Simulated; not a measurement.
Reactions of CH₇BOSi, SMILES `BCO[SiH3]`.

Computed with an electronic-structure code on PBE0-D4/def2-TZVP structures; ΔE is electronic, products minus reactants. CCSD(T)/CBS adds triple-zeta CCSD(T) − MP2 to the extrapolated MP2 energy (def2 sets, frozen cores). This one scheme is used for every species. DFT in def2-TZVPP. Elements past krypton have def2 core potentials. For Br, Ga, Te outer-core shells are correlated without core-valence functions, which leaves a few kJ/mol of doubt a bond. Scalar relativity is left out up to krypton. One conformer a species, not always the lowest. Close contacts that the SMILES don't draw, and that count in the energies: O···B 1.68 Å in `BCO`.

```csv
reaction,CCSD(T)/CBS(def2) (kcal/mol)
`BCO[SiH3]` + `N[CH2][ZnH]` → `N[CH]([SiH3])[ZnH]` + `BCO`,21.6
`BCO[SiH3]` + `NC[SiH2]S` → `NC[SiH]([SiH3])S` + `BCO`,18.9
`BCO[SiH3]` + `[CH3][AlH][TeH]` → `[CH3][AlH][Te][SiH3]` + `BCO`,4.7
`BCO[SiH3]` + `OCO[SiH3]` → `BOCO[SiH3]` + `CO[SiH3]`,?
`BCO[SiH3]` + `[AlH2][SH]` → `[AlH2][S][SiH3]` + `BCO`,5.7
`BCO[SiH3]` + H₂O → `OCO[SiH3]` + BH₃,15.4
`BCO[SiH3]` + `CC1[SiH2]S1` → `[SiH3]C1[SiH2]S1` + `BCOC`,28.1
`BCO[SiH3]` + `[SiH3][GaH][SH]` → `B[S][GaH][SiH3]` + `CO[SiH3]`,?
`BCO[SiH3]` + `O[SiH2][AlH2]` → `BCO[SiH2][AlH2]` + `O[SiH3]`,0.8
`BCO[SiH3]` + HBr → `BBr` + `CO[SiH3]`,?
```

Fill in the missing values. (Estimate.)

The calculation gave: `BCO[SiH3]` + `OCO[SiH3]` → `BOCO[SiH3]` + `CO[SiH3]`: -35.3 kcal/mol; `BCO[SiH3]` + `[SiH3][GaH][SH]` → `B[S][GaH][SiH3]` + `CO[SiH3]`: -20.1 kcal/mol; `BCO[SiH3]` + HBr → `BBr` + `CO[SiH3]`: -21.4 kcal/mol.

Largest T1 diagnostic: 0.014, for `N[CH]([SiH3])[ZnH]`.

Wall times of runs on species here (2 to 14 atoms): PBE0-D4/def2-TZVPP single point (25 runs), 0.2 to 6.5 s each on 2 to 4 threads, plus one NVIDIA H100 GPU for one of the runs; PBE0-D4/def2-TZVP vibrational analysis (20 runs), 0.8 s to 3.8 min each on 2 to 4 threads, plus one NVIDIA H100 GPU for one of the runs. They ran on various AMD EPYC, Arm Neoverse and Intel Xeon processors (where recorded). Some hosts and some GPUs were shared, and the program was a development build.
